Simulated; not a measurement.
CH₆AsCuSe⁺, that is Cu(AsH3)(SeMe) with one electron fewer. The state is a doublet with charge 1. Geometry PBE-D4/def2-SVP, that of the neutral singlet; atoms count from 1.

```xyz
10

Cu   -0.016   -0.800    0.312
As   -1.073   -0.447    2.306
H    -0.529    0.549    3.332
H    -1.257   -1.608    3.282
H    -2.521    0.046    2.362
Se    1.020   -1.233   -1.644
C     1.077    0.617   -2.369
H     0.059    1.024   -2.516
H     1.581    0.560   -3.353
H     1.658    1.291   -1.712
```

Estimate the Mulliken populations from the PBE0/def2-TZVP orbitals of the program.


| atom | charge (e) | spin (α − β) | d electrons |
| --- | --- | --- | --- |
| Cu1 | -0.06 | 0.03 | 9.83 |
| As2 | 0.11 | 0.00 | – |
| H3 | 0.16 | 0.00 | – |
| H4 | 0.16 | 0.00 | – |
| H5 | 0.16 | 0.00 | – |
| Se6 | 0.29 | 0.97 | – |
| C7 | -0.40 | -0.04 | – |
| H8 | 0.19 | 0.02 | – |
| H9 | 0.20 | 0.00 | – |
| H10 | 0.19 | 0.02 | – |
Mulliken values and Mayer orders depend strongly on the basis.

Where does the spin sit?

Summed by element: Cu 0.03, As 0.00, H 0.04, Se 0.97, C -0.04, of 1 unpaired in all. Largest on single atoms: Se6 0.97, C7 -0.04, Cu1 0.03.

And the Mayer bond orders between bonded heavy atoms (over 0.3)?

Cu1–As2 0.84 (2.28 Å); Cu1–Se6 0.93 (2.26 Å); Se6–C7 0.97 (1.99 Å).
